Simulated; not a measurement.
Reactions of C$_{4}$H$_{5}$F (`C=CC(=C)F`).

Gas-phase electronic energies from the program, PBE0-D4/def2-TZVP geometries. CBS: MP2 limit from def2 TZ/QZ plus the TZ coupled-cluster correction, frozen cores. This one scheme is used for every species. Functionals use def2-TZVPP. Elements past krypton have def2 core potentials. For Te outer-core shells are correlated without core-valence functions, which leaves a few kJ/mol of doubt a bond. Each species was taken in one conformer, which may not be the lowest.

```csv
reaction,HF/CBS(def2) (kJ/mol),PBE0-D4 (kJ/mol),ωB97X-V (kJ/mol),CCSD/CBS(def2) (kJ/mol)
`C=CC(=C)F` → `C#CC(C)F`,72,86,74,68
`C=CC(=C)F` + `BS` → `BSC=C` + `C=CF`,39,34,33,33
`C=CC(=C)F` + `O[SiH2]F` → `C=CO[SiH2]F` + `C=CF`,59,69,62,69
`C=CC(=C)F` + CH₃NH₂ → `C=C(F)NC` + `C=C`,15,17,13,21
`C=CC(=C)F` → `CC1C=C1F`,192,156,156,172
`C=CC(=C)F` + H₂Te → `C=CC(=C)[TeH]` + H–F,6,-23,-13,-37
`C=CC(=C)F` + H₂ → `C=CC=C` + H–F,-90,-79,-74,-94
```

(1) Give the CCSD(T)/CBS values in the same order. (Best estimate.)

Largest T1 diagnostic: 0.015, for `BS`.

Results:

(1) The calculation gave: 71, 32, 71, 22, 172, -43, -91 kJ/mol.

Wall-clock times of runs on species here (2 to 11 atoms): PBE0-D4/def2-TZVPP single point (16 runs), 0.05 to 3.9 s each; PBE0-D4/def2-TZVP vibrational analysis (14 runs), 0.15 s to 3.2 min each. They ran on 2 to 4 threads of various AMD EPYC and Arm Neoverse processors (where recorded). Some hosts were shared, and the program was a development build.
